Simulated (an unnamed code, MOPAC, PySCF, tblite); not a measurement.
Potential energy curve for OH (cation, charge +1), singlet (an excited spin state: the ground state is a triplet).

Levels of theory: GFN2-xTB, 300 K electronic temperature (tblite); PM6, restricted, heats of formation (MOPAC); RKS-B3LYP/6-31G* = restricted B3LYP/6-31G*, spherical d run with PySCF; FCI = full CI/cc-pVTZ, frozen core in the unnamed code.

Energies relative to the lowest point of each curve between 0.85 and 1.31 Å, where full CI is lowest, in kcal/mol; the last columns give the difference from FCI:

```json
[
 {"R / Å": "0.70", "GFN2-xTB": "96.8", "PM6": "43.4", "RKS-B3LYP/6-31G*": "111.2", "FCI": "102.4", "GFN2-xTB − FCI": "-5.6", "PM6 − FCI": "-59.0", "RKS-B3LYP/6-31G* − FCI": "8.8"},
 {"R / Å": "0.76", "GFN2-xTB": "52.9", "PM6": "27.7", "RKS-B3LYP/6-31G*": "63.3", "FCI": "57.2", "GFN2-xTB − FCI": "-4.3", "PM6 − FCI": "-29.5", "RKS-B3LYP/6-31G* − FCI": "6.2"},
 {"R / Å": "0.81", "GFN2-xTB": "30.3", "PM6": "18.4", "RKS-B3LYP/6-31G*": "37.3", "FCI": "32.8", "GFN2-xTB − FCI": "-2.5", "PM6 − FCI": "-14.4", "RKS-B3LYP/6-31G* − FCI": "4.5"},
 {"R / Å": "0.85", "GFN2-xTB": "18.4", "PM6": "12.6", "RKS-B3LYP/6-31G*": "23.0", "FCI": "19.6", "GFN2-xTB − FCI": "-1.2", "PM6 − FCI": "-6.9", "RKS-B3LYP/6-31G* − FCI": "3.4"},
 {"R / Å": "0.89", "GFN2-xTB": "10.3", "PM6": "8.0", "RKS-B3LYP/6-31G*": "13.1", "FCI": "10.5", "GFN2-xTB − FCI": "-0.2", "PM6 − FCI": "-2.5", "RKS-B3LYP/6-31G* − FCI": "2.6"},
 {"R / Å": "0.92", "GFN2-xTB": "6.2", "PM6": "5.3", "RKS-B3LYP/6-31G*": "7.9", "FCI": "5.9", "GFN2-xTB − FCI": "0.3", "PM6 − FCI": "-0.6", "RKS-B3LYP/6-31G* − FCI": "2.0"},
 {"R / Å": "0.96", "GFN2-xTB": "2.6", "PM6": "2.6", "RKS-B3LYP/6-31G*": "3.3", "FCI": "2.0", "GFN2-xTB − FCI": "0.6", "PM6 − FCI": "0.5", "RKS-B3LYP/6-31G* − FCI": "1.3"},
 {"R / Å": "0.97", "GFN2-xTB": "2.0", "PM6": "2.0", "RKS-B3LYP/6-31G*": "2.5", "FCI": "1.4", "GFN2-xTB − FCI": "0.6", "PM6 − FCI": "0.6", "RKS-B3LYP/6-31G* − FCI": "1.1"},
 {"R / Å": "1.00", "GFN2-xTB": "0.7", "PM6": "0.8", "RKS-B3LYP/6-31G*": "0.9", "FCI": "0.2", "GFN2-xTB − FCI": "0.6", "PM6 − FCI": "0.7", "RKS-B3LYP/6-31G* − FCI": "0.7"},
 {"R / Å": "1.05", "GFN2-xTB": "0.0", "PM6": "0.0", "RKS-B3LYP/6-31G*": "0.0", "FCI": "0.0", "GFN2-xTB − FCI": "0.0", "PM6 − FCI": "0.0", "RKS-B3LYP/6-31G* − FCI": "0.0"},
 {"R / Å": "1.09", "GFN2-xTB": "0.4", "PM6": "0.3", "RKS-B3LYP/6-31G*": "0.6", "FCI": "1.1", "GFN2-xTB − FCI": "-0.8", "PM6 − FCI": "-0.8", "RKS-B3LYP/6-31G* − FCI": "-0.5"},
 {"R / Å": "1.16", "GFN2-xTB": "2.5", "PM6": "2.7", "RKS-B3LYP/6-31G*": "3.7", "FCI": "5.1", "GFN2-xTB − FCI": "-2.6", "PM6 − FCI": "-2.3", "RKS-B3LYP/6-31G* − FCI": "-1.3"},
 {"R / Å": "1.22", "GFN2-xTB": "5.3", "PM6": "6.4", "RKS-B3LYP/6-31G*": "7.7", "FCI": "9.7", "GFN2-xTB − FCI": "-4.4", "PM6 − FCI": "-3.3", "RKS-B3LYP/6-31G* − FCI": "-2.0"},
 {"R / Å": "1.31", "GFN2-xTB": "10.6", "PM6": "14.0", "RKS-B3LYP/6-31G*": "14.7", "FCI": "17.7", "GFN2-xTB − FCI": "-7.2", "PM6 − FCI": "-3.7", "RKS-B3LYP/6-31G* − FCI": "-3.0"},
 {"R / Å": "1.41", "GFN2-xTB": "17.4", "PM6": "24.4", "RKS-B3LYP/6-31G*": "23.2", "FCI": "27.3", "GFN2-xTB − FCI": "-10.0", "PM6 − FCI": "-2.9", "RKS-B3LYP/6-31G* − FCI": "-4.1"},
 {"R / Å": "1.54", "GFN2-xTB": "26.7", "PM6": "39.2", "RKS-B3LYP/6-31G*": "34.0", "FCI": "39.6", "GFN2-xTB − FCI": "-12.9", "PM6 − FCI": "-0.5", "RKS-B3LYP/6-31G* − FCI": "-5.6"},
 {"R / Å": "1.70", "GFN2-xTB": "38.0", "PM6": "56.9", "RKS-B3LYP/6-31G*": "46.1", "FCI": "53.6", "GFN2-xTB − FCI": "-15.6", "PM6 − FCI": "3.3", "RKS-B3LYP/6-31G* − FCI": "-7.5"},
 {"R / Å": "1.91", "GFN2-xTB": "50.9", "PM6": "76.3", "RKS-B3LYP/6-31G*": "59.4", "FCI": "69.4", "GFN2-xTB − FCI": "-18.5", "PM6 − FCI": "6.9", "RKS-B3LYP/6-31G* − FCI": "-10.0"},
 {"R / Å": "2.15", "GFN2-xTB": "62.4", "PM6": "92.0", "RKS-B3LYP/6-31G*": "71.2", "FCI": "83.7", "GFN2-xTB − FCI": "-21.4", "PM6 − FCI": "8.3", "RKS-B3LYP/6-31G* − FCI": "-12.6"},
 {"R / Å": "2.44", "GFN2-xTB": "71.7", "PM6": "103.4", "RKS-B3LYP/6-31G*": "81.2", "FCI": "96.5", "GFN2-xTB − FCI": "-24.8", "PM6 − FCI": "6.9", "RKS-B3LYP/6-31G* − FCI": "-15.3"},
 {"R / Å": "2.79", "GFN2-xTB": "78.1", "PM6": "110.0", "RKS-B3LYP/6-31G*": "88.7", "FCI": "106.3", "GFN2-xTB − FCI": "-28.3", "PM6 − FCI": "3.7", "RKS-B3LYP/6-31G* − FCI": "-17.6"},
 {"R / Å": "3.32", "GFN2-xTB": "—", "PM6": "113.6", "RKS-B3LYP/6-31G*": "94.1", "FCI": "113.3", "GFN2-xTB − FCI": "—", "PM6 − FCI": "0.3", "RKS-B3LYP/6-31G* − FCI": "-19.3"}
]
```

GFN2-xTB is furthest from FCI at 2.79 (-28.3 kcal/mol, below); its mean absolute difference over the points is 7.7 kcal/mol.

PM6 is furthest from FCI at 0.70 (-59.0 kcal/mol, below); its mean absolute difference over the points is 7.2 kcal/mol.

RKS-B3LYP/6-31G* is furthest from FCI at 3.32 (-19.3 kcal/mol, below); its mean absolute difference over the points is 5.9 kcal/mol.

Dashes: no converged value, or the column stops at the first point that the program doubted or that broke a chosen test of continuity, which isn't proof of a fault.

The restricted form behind PM6, RKS-B3LYP/6-31G* puts both π electrons in one orbital, whereas the full-CI state (¹Δ) has about one electron in each of the two π orbitals. This singlet separates into O(¹D) and H⁺, so the bonding pair stays together on oxygen. Also computed but left out beside FCI, since their determinant holds another spin at the minimum (<S²> over 0.7 above the pure value): UHF, UMP2, UCCSD, UCCSD(T), UKS-CAM-B3LYP, UKS-PBE, UKS-B3LYP/6-31G*, UKS-BP86/6-31G*, UKS-B3LYP/LANL2DZ, UKS-B3LYP/6-311+G**.
